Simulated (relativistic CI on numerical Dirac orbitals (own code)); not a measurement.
# Og92+: sensitivity of the levels to the model

Base calculation: Dirac-Coulomb-Breit CI, orbitals from a KLI potential per configuration, model QED (radiative potential, 1s self-energy scaled to tabulated hydrogen-like ionisation energies up to Z = 110 and extrapolated), unscaled Slater integrals.

Configuration list (outside the closed core [Ne]): 3s²3p⁶3d⁸, 3s²3p⁵3d⁹, 3s²3p⁴3d¹⁰, 3s3p⁶3d⁹, 3s²3p⁶3d⁷4s, 3p⁶3d¹⁰, 3s3p⁵3d¹⁰, 3s²3p⁶3d⁷4p, 3s²3p⁶3d⁷4d, 3s²3p⁶3d⁶4s², 3s²3p⁵3d⁸4s, 3s²3p⁴3d⁹4s, 3s²3p⁶3d⁷4f, 3s²3p⁶3d⁶4s4p, 3s²3p⁴3d⁹4p, 3s²3p⁵3d⁸4p, 3s²3p⁶3d⁶4s4d, 3s²3p⁴3d⁹4d, 3s²3p⁶3d⁶4p², 3s²3p⁶3d⁷5s, 3s²3p⁵3d⁷4s², 3s²3p⁵3d⁸4d, 3s3p⁵3d⁹4s, 3s²3p⁶3d⁷5p, 3s²3p⁶3d⁶4p4d, 3s²3p⁵3d⁸4f, 3s²3p⁵3d⁷4s4p, 3s²3p⁶3d⁷5d, 3s²3p⁶3d⁷5f, 3s3p⁶3d⁸4s, 3s²3p⁶3d⁷5g, 3s3p⁵3d⁹4p, 3s²3p⁵3d⁷4p², 3s²3p⁴3d⁸4s², 3s²3p⁶3d⁷6s, 3s3p⁶3d⁷4s². Levels of other configurations are missing.

Variants: (1) configuration mixing switched off. Shifts of the energy above 3s²3p⁶3d⁸ ³F4, in eV, for the lowest level and the first level of each name with at least 55 % of one term (blank where a level changes its place among those of its configuration and J or its character, or is not in the variant):

```csv
Level,Base,Δ(1)
3s²3p⁶3d⁸ ³F4,0.00,0.00
3s²3p⁶3d⁸ ¹S0,59.35,+1.74
3s²3p⁶3d⁸ ³F3,609.01,-0.42
3s²3p⁶3d⁸ ¹G4,632.41,-0.30
3s²3p⁶3d⁸ ³P1,639.53,-0.07
3s²3p⁶3d⁸ ³F2,1231.21,-0.55
3s²3p⁶3d⁸ ³P0,1278.40,+0.49
3s²3p⁵3d⁹ ³F°4,1297.95,-0.57
3s²3p⁵3d⁹ ³D°3,1346.19,+0.32
3s²3p⁵3d⁹ ¹P°1,1367.91,+0.87
3s²3p⁵3d⁹ ³P°0,1950.96,-0.09
3s²3p⁴3d¹⁰ ³P2,2655.52,-0.59
3s²3p⁴3d¹⁰ ¹S0,2694.64,-2.16
3s²3p⁶3d⁷4s ⁵F4,4996.22,-0.74
```

At this charge energies of transitions that change n are usually good to better than 1 %, and those within a shell (Δn = 0) to a few per cent.

Ionisation energy from the two ground configurations alone: base 14428.4 eV.

LS names give the leading component of a level, which can be under half, so a name can repeat, a term be missing and a line seem to break the LS rules.

Of two timed runs behind this, the shorter took 14 s of wall time and the longer 15 s, on one thread (processor not recorded).
